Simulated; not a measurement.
The same ligand exchange along the group Mg, Zn, Cd.

Calculated with an electronic-structure code (gas phase, PBE0-D4/def2-TZVP geometries, no zero-point term in ΔE). CCSD(T)/CBS adds triple-zeta CCSD(T) − MP2 to the extrapolated MP2 energy (def2 sets, frozen cores). This one scheme is used for every species. Functionals use def2-TZVPP. Elements past krypton have def2 core potentials. For Cd, Mg outer-core shells are correlated without core-valence functions, which leaves a few kJ/mol of doubt a bond. Scalar relativity is left out up to krypton. Each species was taken in one conformer, which may not be the lowest.

| reaction | ωB97M-V (kJ/mol) | HF/CBS(def2) (kJ/mol) | LDA (SPW92) (kJ/mol) | CCSD(T)/CBS(def2) (kJ/mol) |
| --- | --- | --- | --- | --- |
| `[CH3][Mg][NH2]` + CH₃OH → `C[O][Mg][NH2]` + CH₄ | -133 | -150 | -126 | -135 |
| `[CH3][Zn][NH2]` + CH₃OH → `C[O][Zn][NH2]` + CH₄ | -44 | -61 | -39 | -48 |
| `[CH3][Cd][NH2]` + CH₃OH → `C[O][Cd][NH2]` + CH₄ | -19 | -31 | -14 | -20 |

Largest T1 diagnostic: 0.016, for `C[O][Zn][NH2]`.

Wall-clock times of runs on species here (5 to 9 atoms): PBE0-D4/def2-TZVPP single point (8 runs), 0.25 to 2.7 s each; PBE0-D4/def2-TZVP vibrational analysis (8 runs), 1.7 to 92 s each. They ran on 2 to 4 threads of various AMD EPYC and Arm Neoverse processors (where recorded). Some hosts were shared, and the program was a development build.
